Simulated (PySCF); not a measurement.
Isomers of C5H9NOSi2.

All values: PBE0/pcSseg-1 (PySCF) at GFN2-xTB geometries, gas phase, one conformer each.

(1) Rank by LUMO energy, lowest first.
A. `[CH2:1]=[CH:2][C@@H:3]1[CH2:4][Si@H:5]([C:6]#[N:7])[O:8][SiH2:9]1` with C1–C2–C3–C4 -131°, C2–C3–C4–Si5 -157°, C3–C4–Si5–C6 138°, C4–Si5–O8–Si9 -7°, Si5–O8–Si9–C3 -10°
B. `[N:1]#[C:2][CH2:3][C@:4]1([SiH3:5])[CH:6]=[CH:7][O:8][SiH2:9]1` with C2–C3–C4–Si5 -67°
C. `[N:1]#[C:2][C:3]1=[C:4]([CH2:5][CH2:6][OH:7])[SiH2:8][SiH2:9]1` with C3–C4–C5–C6 151°, C4–C5–C6–O7 52°, C5–C6–O7–H 63°
D. `[CH3:1][O:2][C:3]1=[CH:4][C@H:5]([C:6]#[N:7])[SiH2:8][SiH2:9]1` with C1–O2–C3–C4 3°
E. `[CH:1]#[C:2][CH2:3][Si@@:4]([CH3:5])([C:6]#[N:7])[O:8][SiH3:9]` with C2–C3–Si4–C5 60°, C3–Si4–O8–Si9 44°
F. `[O:1]=[CH:2][NH:3][SiH2:4][C:5]1=[CH:6][SiH2:7][CH:8]=[CH:9]1` with O1–C2–N3–Si4 0°, C2–N3–Si4–C5 180°, N3–Si4–C5–C6 -74°

(2) Rank by HOMO energy, highest first.
A. `[N:1]#[C:2][CH2:3][C@:4]1([SiH3:5])[CH:6]=[CH:7][O:8][SiH2:9]1` with C2–C3–C4–Si5 -67°
B. `[CH3:1][O:2][C:3]1=[CH:4][C@H:5]([C:6]#[N:7])[SiH2:8][SiH2:9]1` with C1–O2–C3–C4 3°
C. `[CH:1]#[C:2][CH2:3][Si@@:4]([CH3:5])([C:6]#[N:7])[O:8][SiH3:9]` with C2–C3–Si4–C5 60°, C3–Si4–O8–Si9 44°
D. `[CH2:1]=[CH:2][C@@H:3]1[CH2:4][Si@H:5]([C:6]#[N:7])[O:8][SiH2:9]1` with C1–C2–C3–C4 -131°, C2–C3–C4–Si5 -157°, C3–C4–Si5–C6 138°, C4–Si5–O8–Si9 -7°, Si5–O8–Si9–C3 -10°
E. `N#C[C@@]12CO[C@@H](C1)[SiH2][SiH2]2`

(3) Rank by HOMO–LUMO gap, lowest first.
A. `[N:1]#[C:2][Si:3]1([O:4][SiH3:5])[CH2:6][CH:7]=[CH:8][CH2:9]1` with C2–Si3–O4–Si5 -45°
B. `[CH:1]#[C:2][C:3](=[O:4])[C@@H:5]1[CH2:6][SiH2:7][Si@H:8]1[NH2:9]` with C2–C3–C5–C6 -152°, Si7–Si8–N9–H -105° and 31°, C3–C5–C6–Si7 -70°, C5–C6–Si7–Si8 -24°, C6–Si7–Si8–N9 -79°, C3–C5–Si8–Si7 87°
C. `[CH:1]#[C:2][CH2:3][Si@@:4]([CH3:5])([C:6]#[N:7])[O:8][SiH3:9]` with C2–C3–Si4–C5 60°, C3–Si4–O8–Si9 44°
D. `[N:1]#[C:2][CH2:3][C@:4]1([SiH3:5])[CH:6]=[CH:7][O:8][SiH2:9]1` with C2–C3–C4–Si5 -67°
E. `N#C[C@@]12CO[C@@H](C1)[SiH2][SiH2]2`
F. `[O:1]=[CH:2][NH:3][C:4]1=[CH:5][SiH2:6][CH:7]=[CH:8][SiH2:9]1` with O1–C2–N3–C4 0°, C2–N3–C4–C5 180°

Answers

(1) F (-2.00 eV), C (-1.72 eV), A (-0.86 eV), D (-0.63 eV), E (-0.45 eV), B (-0.10 eV).

(2) A (-6.88 eV), B (-7.16 eV), E (-7.31 eV), D (-7.47 eV), C (-7.84 eV).

(3) B (5.19 eV), F (6.09 eV), E (6.63 eV), D (6.78 eV), A (6.96 eV), C (7.39 eV).

All values together:

| SMILES | μ (D) | HOMO (eV) | LUMO (eV) | lowest IAO charge (e) | highest IAO charge (e) | lowest Hirshfeld charge (e) | highest Hirshfeld charge (e) |
| --- | --- | --- | --- | --- | --- | --- | --- |
| O=CNC1=C[SiH2]C=C[SiH2]1 | 3.35 | -7.05 | -0.96 | -0.467 (C) | +0.765 (Si) | -0.214 (O) | +0.324 (Si) |
| C#CC(=O)[C@@H]1C[SiH2][Si@H]1N | 3.29 | -6.84 | -1.66 | -0.816 (N) | +0.755 (Si) | -0.308 (N) | +0.309 (Si) |
| N#CC1=C(CCO)[SiH2][SiH2]1 | 4.52 | -7.79 | -1.72 | -0.524 (O) | +0.479 (Si) | -0.227 (N) | +0.236 (Si) |
| N#CC[C@]1([SiH3])C=CO[SiH2]1 | 3.34 | -6.88 | -0.10 | -0.600 (O) | +0.996 (Si) | -0.223 (N) | +0.416 (Si) |
| COC1=C[C@H](C#N)[SiH2][SiH2]1 | 3.96 | -7.16 | -0.63 | -0.395 (C) | +0.462 (Si) | -0.244 (N) | +0.265 (Si) |
| O=CN[SiH2]C1=C[SiH2]C=C1 | 3.87 | -7.00 | -2.00 | -0.608 (N) | +0.883 (Si) | -0.268 (O) | +0.376 (Si) |
| N#C[Si]1(O[SiH3])CC=CC1 | 3.66 | -7.44 | -0.49 | -0.868 (O) | +1.264 (Si) | -0.296 (O) | +0.497 (Si) |
| C=C[C@@H]1C[Si@H](C#N)O[SiH2]1 | 4.33 | -7.47 | -0.86 | -0.882 (O) | +1.127 (Si) | -0.312 (O) | +0.469 (Si) |
| N#C[C@@]12CO[C@@H](C1)[SiH2][SiH2]2 | 3.61 | -7.31 | -0.68 | -0.410 (O) | +0.446 (Si) | -0.236 (N) | +0.254 (Si) |
| C#CC[Si@@](C)(C#N)O[SiH3] | 3.90 | -7.84 | -0.45 | -0.873 (O) | +1.295 (Si) | -0.297 (O) | +0.503 (Si) |
| C=C1C[C@](C#N)(O[SiH3])[SiH2]1 | 3.61 | -7.74 | -1.15 | -0.626 (O) | +0.866 (Si) | -0.221 (N) | +0.377 (Si) |

Conformers: `[O:1]=[CH:2][NH:3][C:4]1=[CH:5][SiH2:6][CH:7]=[CH:8][SiH2:9]1` with O1–C2–N3–C4 0°, C2–N3–C4–C5 180°; `[CH:1]#[C:2][C:3](=[O:4])[C@@H:5]1[CH2:6][SiH2:7][Si@H:8]1[NH2:9]` with C2–C3–C5–C6 -152°, Si7–Si8–N9–H -105° and 31°, C3–C5–C6–Si7 -70°, C5–C6–Si7–Si8 -24°, C6–Si7–Si8–N9 -79°, C3–C5–Si8–Si7 87°; `[N:1]#[C:2][C:3]1=[C:4]([CH2:5][CH2:6][OH:7])[SiH2:8][SiH2:9]1` with C3–C4–C5–C6 151°, C4–C5–C6–O7 52°, C5–C6–O7–H 63°; `[N:1]#[C:2][CH2:3][C@:4]1([SiH3:5])[CH:6]=[CH:7][O:8][SiH2:9]1` with C2–C3–C4–Si5 -67°; `[CH3:1][O:2][C:3]1=[CH:4][C@H:5]([C:6]#[N:7])[SiH2:8][SiH2:9]1` with C1–O2–C3–C4 3°; `[O:1]=[CH:2][NH:3][SiH2:4][C:5]1=[CH:6][SiH2:7][CH:8]=[CH:9]1` with O1–C2–N3–Si4 0°, C2–N3–Si4–C5 180°, N3–Si4–C5–C6 -74°; `[N:1]#[C:2][Si:3]1([O:4][SiH3:5])[CH2:6][CH:7]=[CH:8][CH2:9]1` with C2–Si3–O4–Si5 -45°; `[CH2:1]=[CH:2][C@@H:3]1[CH2:4][Si@H:5]([C:6]#[N:7])[O:8][SiH2:9]1` with C1–C2–C3–C4 -131°, C2–C3–C4–Si5 -157°, C3–C4–Si5–C6 138°, C4–Si5–O8–Si9 -7°, Si5–O8–Si9–C3 -10°; `[CH:1]#[C:2][CH2:3][Si@@:4]([CH3:5])([C:6]#[N:7])[O:8][SiH3:9]` with C2–C3–Si4–C5 60°, C3–Si4–O8–Si9 44°; `[CH2:1]=[C:2]1[CH2:3][C@:4]([C:5]#[N:6])([O:7][SiH3:8])[SiH2:9]1` with C3–C4–O7–Si8 -179°.

Timing: 11 timed runs behind this (PBE0/pcSseg-1 NMR shielding; inputs of 18 atoms) needed 34 to 95 s of wall time each (median 76 s), on one thread of various Arm Neoverse processors (where recorded). Some hosts were shared with other jobs, which can slow a run.
